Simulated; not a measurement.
Calculated with an electronic-structure code (gas phase, PBE0-D4/def2-TZVP geometries, no zero-point term in ΔE). CBS: MP2 limit from def2 TZ/QZ plus the TZ coupled-cluster correction, frozen cores. This one scheme is used for every species. One conformer a species, not always the lowest.

Consider the formal exchange of groups at the Al–F bond: `[CH3][Al]([F])[CH2]F` + CH₄ → `[CH3][Al]([CH3])[CH2]F` + H–F.

```csv
species,CCSD(T)/CBS(def2) energy (Eh)
`[CH3][Al]([F])[CH2]F`,-520.79004
CH₄,-40.46206
`[CH3][Al]([CH3])[CH2]F`,-460.78038
H–F,-100.39570
```

(1) Work out ΔE.

Largest T1 diagnostic among the species: 0.012.

Results:

(1) ΔE = (-460.78038) + (-100.39570) − (-520.79004) − (-40.46206) = 0.07602 Eh = +47.7 kcal/mol.

In def2-TZVPP, CCSD(T) changes the Hartree–Fock value by −4.5 kcal/mol (the triples alone add −0.6 kcal/mol) and MP2 changes it by −4.2 kcal/mol. The D4 term adds −1.2 kcal/mol with B3LYP and −0.7 kcal/mol with PBE0; it sums over pairs of atoms, weighted by their polarisabilities, and B3LYP, whose exchange is more repulsive, gets the larger term.

B3LYP here is the variant with VWN-RPA as its local correlation; programs differ in this.

Wall times of runs on species here (2 to 13 atoms): PBE0-D4/def2-TZVPP single point (4 runs), 0.15 to 2.6 s each; CCSD(T)/def2-TZVPP single point (4 runs), 0.25 s to 3 min each. They ran on 2 to 4 threads of Arm Neoverse V2 (where recorded). Some hosts were shared, so the times are rough. The program was a development build.
